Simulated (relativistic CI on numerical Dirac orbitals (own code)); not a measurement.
Method of calculation: Dirac-Coulomb-Breit CI, separate exchange-only KLI orbitals for each configuration, a model potential for QED, unscaled Slater integrals (own radial code, finite nucleus).

The strongest absorption lines from the ground level of an ion, among the configurations computed and to levels below about 2430 eV (vacuum wavelength in nm, gf): 0.66146 (0.13), 0.85798 (0.77), 1.7672 (2), 3.3948 (1.6), 5.0546 (0.036).

Q: Which ion is it?
A. Hs⁷²⁺
B. Lr⁶⁷⁺
C. Cf⁶²⁺
D. Ra⁵²⁺

A: C. Cf⁶²⁺ has 36 electrons and the ground level 4s2.4p6 1S_0; the strongest line goes to 4s2.4p5.4d 3D°_1. The pattern of lines fixes the number of electrons, and along that sequence the line energies rise steadily with the charge (about as its square where n changes within one kind of shell, about linearly where n is kept but much faster in heavy ions where fine structure, which grows about as Z⁴, sets the gap, and irregularly where shells cross), which fixes Z. Configurations outside the model, such as inner-shell arrays, can give stronger lines. At this charge energies of transitions that change n are usually good to better than 1 %, and those within a shell (Δn = 0) to a few per cent.

LS names give the leading component of a level, which can be under half, so a name can repeat, a term be missing and a line seem to break the LS rules.

The calculation behind this took 2 s of wall time on one thread of Arm Neoverse N1. The host was shared, so the time is rough.
